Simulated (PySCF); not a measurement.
All values below come from PBE-D3(BJ)/def2-TZVP // BP86-D3(BJ)/def2-SVP in PySCF 2.14.0. Gas-phase values, no solvent. One relaxed conformer stands for a flexible species; it need not be the lowest. 

Reference species: [Ti(SH)4] (neutral, multiplicity 1).

coordination number: 4
HOMO: -6.72 eV
LUMO: -3.92 eV
HOMO–LUMO gap: 2.80 eV

Changed species: [Ti(OCH3)2(SH)2] (2 of 4 OCH3 replaced by SH; the reference has 4 of 4 OCH3 replaced by SH).

**Question.** Give the shifts of the coordination number, HOMO, LUMO and HOMO–LUMO gap.

**Answer.** the coordination number is nearly the same; the HOMO rises by 0.93 eV, to -5.79 eV; the LUMO rises by 1.14 eV, to -2.78 eV; the HOMO–LUMO gap goes up by 0.21 eV, to 3.01 eV.
